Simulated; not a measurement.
Reactions of F₂HInS (`[F][In]([F])[SH]`).

Isolated molecules relaxed with PBE0-D4/def2-TZVP; ΔE leaves out vibrations. CCSD(T)/CBS is the MP2 limit (def2-TZVPP, def2-QZVPP) plus CCSD(T) − MP2 in def2-TZVPP, frozen cores. This one scheme is used for every species. Functionals use def2-TZVPP. Elements past krypton have def2 core potentials. For Br, I, In outer-core shells are correlated without core-valence functions, which leaves a few kJ/mol of doubt a bond. Scalar relativity is left out up to krypton. One conformer a species, not always the lowest.

```
                                                       reaction  r2SCAN-D4 (eV)  PBE0-D4 (eV)  ωB97X-V (eV)  CCSD(T)/CBS(def2) (eV)
         `[F][In]([F])[SH]` + `CCO` → `CC[O][In]([F])[F]` + H₂S            0.76          0.84          0.74                    0.71
           `[F][In]([F])[SH]` + NH₃ → `[NH2][In]([F])[F]` + H₂S            0.87          0.88          0.81                    0.81
`[F][In]([F])[SH]` + `O[SiH3]` → `[F][In]([SH])[O][SiH3]` + H–F            0.17          0.13          0.16                    0.03
            `[F][In]([F])[SH]` + HBr → `[F][In]([F])[Br]` + H₂S           -0.32         -0.32         -0.35                   -0.34
              `[F][In]([F])[SH]` + HI → `[F][In]([F])[I]` + H₂S           -0.49         -0.50         -0.51                   -0.54
```

Largest T1 diagnostic: 0.017, for `CC[O][In]([F])[F]`.

Wall-clock times of runs on species here (2 to 11 atoms): PBE0-D4/def2-TZVPP single point (13 runs), 0.15 to 6.5 s each; PBE0-D4/def2-TZVP vibrational analysis (13 runs), 1.2 s to 4.4 min each. They ran on 2 to 4 threads of various AMD EPYC, Arm Neoverse and Intel Xeon processors (where recorded). Some hosts were shared, so the times are rough. The program was a development build.
